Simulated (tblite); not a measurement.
Species: C3H2F3O3S (charge -1).
Bonds: O1–S2 (double), S2–O3 (double), S2–O4, S2–C5, C5–C6, C6–F7, C6–C8 (double), C8–F9, C8–F10. Hydrogens: H11, H12 on C5.
Bond orders are those of one Lewis drawing.

Computed with GFN2-xTB (tblite), gas phase: Langevin dynamics at 400 K from the optimised GFN2-xTB geometry, time step 0.5 fs, friction 0.01 fs⁻¹, 2000 steps. The instantaneous temperature is 2·E(kin)/(3Nk) with all 3N coordinates.

```tsv
t (fs)	T (K)	E(pot) above start (eV)	O1=S2 (Å)	S2=O3 (Å)	S2–O4 (Å)	S2–C5 (Å)	C5–C6 (Å)	C5–H11 (Å)	O1–S2–C5–C6 (°)
0	349	0.000	1.450	1.455	1.451	1.902	1.446	1.082	75
25	234	0.281	1.442	1.469	1.453	1.926	1.423	1.096	74
50	327	0.420	1.448	1.454	1.475	1.864	1.409	1.105	65
75	370	0.328	1.448	1.442	1.491	1.903	1.442	1.051	70
100	312	0.469	1.430	1.443	1.456	1.955	1.396	1.060	78
125	327	0.531	1.479	1.473	1.441	1.994	1.438	1.092	80
150	315	0.509	1.502	1.448	1.436	1.869	1.428	1.088	86
175	325	0.551	1.499	1.424	1.435	1.963	1.413	1.117	85
200	420	0.361	1.452	1.452	1.418	1.938	1.465	1.100	83
225	363	0.521	1.459	1.438	1.481	1.905	1.471	1.063	92
250	247	0.562	1.445	1.439	1.481	1.920	1.496	1.097	83
275	464	0.326	1.429	1.458	1.484	1.897	1.448	1.120	85
300	448	0.555	1.424	1.465	1.486	1.874	1.467	1.060	92
325	553	0.855	1.453	1.486	1.463	2.085	1.448	1.070	96
350	509	0.597	1.456	1.462	1.425	1.889	1.372	1.128	95
375	299	0.787	1.459	1.491	1.417	1.969	1.422	1.110	93
400	420	0.623	1.465	1.489	1.458	1.943	1.450	1.028	92
425	421	0.450	1.462	1.433	1.480	1.907	1.452	1.088	96
450	485	0.419	1.470	1.435	1.476	1.967	1.449	1.102	91
475	463	0.645	1.444	1.423	1.444	1.813	1.528	1.060	87
500	805	0.359	1.462	1.460	1.430	1.987	1.492	1.108	93
525	406	0.707	1.490	1.503	1.465	1.873	1.415	1.068	92
550	350	0.459	1.453	1.469	1.469	1.976	1.391	1.063	90
575	318	0.751	1.378	1.440	1.473	1.886	1.457	1.096	88
600	403	0.549	1.430	1.489	1.496	2.000	1.453	1.126	89
625	411	0.534	1.433	1.479	1.466	1.942	1.421	1.079	91
650	376	0.576	1.448	1.483	1.455	1.868	1.408	1.078	99
675	364	0.464	1.458	1.467	1.445	1.984	1.444	1.081	91
700	451	0.341	1.476	1.427	1.431	1.910	1.490	1.105	85
725	384	0.761	1.511	1.425	1.449	1.852	1.467	1.065	96
750	352	0.791	1.520	1.443	1.414	1.961	1.507	1.091	91
775	353	0.603	1.458	1.474	1.438	1.938	1.474	1.093	89
800	350	0.529	1.422	1.484	1.460	1.873	1.493	1.093	90
825	374	0.468	1.450	1.480	1.469	1.881	1.494	1.069	88
850	484	0.477	1.466	1.462	1.471	1.994	1.454	1.094	89
875	341	0.848	1.443	1.398	1.480	1.843	1.478	1.103	94
900	263	0.871	1.488	1.437	1.504	1.938	1.410	1.055	99
925	672	0.360	1.458	1.475	1.463	1.872	1.442	1.073	91
950	532	0.529	1.451	1.485	1.423	1.976	1.429	1.141	91
975	471	0.486	1.471	1.489	1.430	1.994	1.470	1.081	89
1000	353	0.637	1.468	1.486	1.454	1.940	1.480	1.077	85
```

Task: From 500 fs on, how do temperature and potential energy compare with equipartition?

Result: The mean temperature of these 21 frames is 420 K against the target 400 K, and the mean potential energy 0.58 eV against 30 × kT/2 = 0.52 eV for 30 classical harmonic modes. For 12 atoms in a canonical ensemble the temperature itself scatters by T·√(2/(3N)) = 94 K; here its standard deviation is 121 K. The whole run lasts only 10 friction times of 100 fs, so these averages carry a wide statistical error.

Task: What are the kinetic and total energies of the listed frame with the highest potential energy?

Result: The one at 900 fs, 0.871 eV above the start. Its kinetic energy is 3NkT/2 = 0.408 eV at 263 K, so the sum is 1.28 eV; over the listed frames the sum runs from 0.54 to 1.71 eV, since the thermostat adds and removes energy.

Task: How much do the listed bonds fluctuate from 500 fs on?

Result: 
```
  bond  at the start (Å)  mean (Å)  standard deviation (Å)
 O1=S2             1.450     1.459                   0.030
 S2=O3             1.455     1.465                   0.026
 S2–O4             1.451     1.456                   0.023
 S2–C5             1.902     1.928                   0.052
 C5–C6             1.446     1.456                   0.032
C5–H11             1.082     1.088                   0.021
```

The motion is classical and holds no zero-point motion.

What follows is the cost of the whole dynamics run. The run took 21 s of wall time on Arm Neoverse N1, one thread, shared host with 64 logical CPUs at a one-minute load of 63, and the process peaked at 0.18 GiB of memory.
